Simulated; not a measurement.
All-electron atom: Pr V in [Xe] 4f1. All-electron calculation, scalar-relativistic Kohn-Sham, PBE, spin-polarised, spherical densities, point nucleus; open shells are filled with parallel spins first (spin-orbit coupling, left out, can overturn this in heavy ions). Program: a radial shooting solver on a logarithmic mesh with Libxc functionals.

Local quantities along the radius. ELF = 1/(1 + alpha^2) is the electron localisation function; alpha = (tau - tau_W)/tau_unif compares the Pauli kinetic energy density with that of the uniform gas (summed over spins). tau is taken from the large components.

r (bohr),ELF,alpha
0.001287,0.999,0.02418
0.00169,0.999,0.02514
0.002236,0.999,0.02700
0.002935,0.999,0.03005
0.003883,0.999,0.03516
0.005138,0.998,0.04368
0.006744,0.997,0.05789
0.008923,0.993,0.08480
0.01171,0.982,0.1369
0.0155,0.939,0.2545
0.02034,0.790,0.5159
0.02691,0.480,1.040
0.03533,0.324,1.446
0.04674,0.455,1.095
0.06135,0.690,0.6707
0.08118,0.733,0.6040
0.1066,0.504,0.9929
0.141,0.338,1.400
0.1865,0.605,0.8073
0.2448,0.756,0.5680
0.324,0.444,1.119
0.4252,0.233,1.814
0.5626,0.709,0.6409
0.7385,0.687,0.6757
0.9771,0.310,1.493
1.283,0.456,1.092
1.697,0.794,0.5093
2.228,0.692,0.6675
2.947,0.204,1.973
3.869,0.008,11.38
5.119,0.000,170.2

On this mesh the ELF has minima near r = 0.035, 0.14, 0.37, 1.1 bohr, which separate the shells, and maxima near 0.071 (0.74), 0.24 (0.76), 0.64 (0.76), 1.7 (0.79).

The run behind this took 0.23 s on one thread (processor not recorded).
